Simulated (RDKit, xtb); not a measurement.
Molecule: phenylboronic acid, C$_{6}$H$_{7}$BO$_{2}$, net charge 0, singlet state. SMILES: OB(O)c1ccccc1

Atoms: O1, B2, O3, C4, C5, C6, C7, C8, C9, H10, H11, H12, H13, H14, H15, H16. Bonds: O1-B2, O1-H10, B2-O3, B2-C4, O3-H11, C4-C5, C4-C9, C5-C6, C5-H12, C6-C7, C6-H13, C7-C8, C7-H14, C8-C9, C8-H15, C9-H16.

Optimised bond lengths (Å) and angles (degrees) at several levels: GFN-FF with xtb; UFF with RDKit; GFN1-xTB with xtb. All three started from the same nearly planar conformer, with H10 pointing away from the ring and H11 towards it, but they end in different conformations. GFN1-xTB stays nearly planar; GFN-FF keeps both O-H bonds in the BO$_{2}$ plane but twists the B(OH)$_{2}$ group well out of the ring plane; UFF keeps BO$_{2}$ in the ring plane but turns both O-H bonds perpendicular to it.

| coordinate | GFN-FF | UFF | GFN1-xTB |
|---|---|---|---|
| O1-B2 | 1.385 | 1.462 | 1.363 |
| O1-H10 | 0.974 | 0.991 | 0.961 |
| B2-O3 | 1.387 | 1.462 | 1.376 |
| B2-C4 | 1.571 | 1.576 | 1.565 |
| O3-H11 | 0.977 | 0.991 | 0.959 |
| C4-C5 | 1.378 | 1.405 | 1.398 |
| C4-C9 | 1.378 | 1.405 | 1.398 |
| C5-C6 | 1.379 | 1.399 | 1.386 |
| B2-O1-H10 | 108.7 | 104.7 | 113.5 |
| O1-B2-O3 | 121.1 | 119.3 | 117.6 |
| O1-B2-C4 | 119.0 | 120.3 | 118.8 |
| O3-B2-C4 | 119.9 | 120.3 | 123.6 |
| B2-O3-H11 | 117.2 | 104.7 | 116.9 |
